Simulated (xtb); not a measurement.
H₆AgN₂ (SMILES [NH3]->[Ag+]<-[NH3]), charge +1, singlet, at a GFN2-xTB geometry (such geometries of metal compounds can be far from the true shape). Base run: xtb with GFN2-xTB.

Geometry (Å):
```xyz
9

Ag     0.0000     0.0000     0.0000
N     -1.2407    -0.6708     1.7729
H     -1.6572     0.1119     2.2757
H     -0.6933    -1.1915     2.4571
H     -2.0120    -1.2791     1.5010
N      1.2407     0.6708    -1.7729
H      0.9962     1.6091    -2.0871
H      1.1278     0.0601    -2.5810
H      2.2385     0.6896    -1.5656
```
Charge +1, spin multiplicity 1.
All else is at xtb's defaults.
Base energy -12.39823 Eh.

The base run was repeated with changes; each row names its change, and settings that it needs were set with it.

| change | ΔE vs base (kcal/mol) | SCF cycles |
|---|---|---|
| base | 0.000 | 10 |
| charge = 2; multiplicity = 2 | 440.1 | 17 |
| charge = 0; multiplicity = 2 | -153.0 | 10 |
| charge = 1; multiplicity = 5 | 314.2 | 31 |
| charge = 2; multiplicity = 4 | 603.3 | 20 |
| charge = 1; multiplicity = 3 | 128.8 | 11 |
| charge = 3; multiplicity = 1 | 1043.0 | 19 |

All states are at the same geometry, so the differences are vertical. In GFN-xTB differences between charges lack an empirical shift and aren't ionisation energies, and spin states lack spin polarisation.
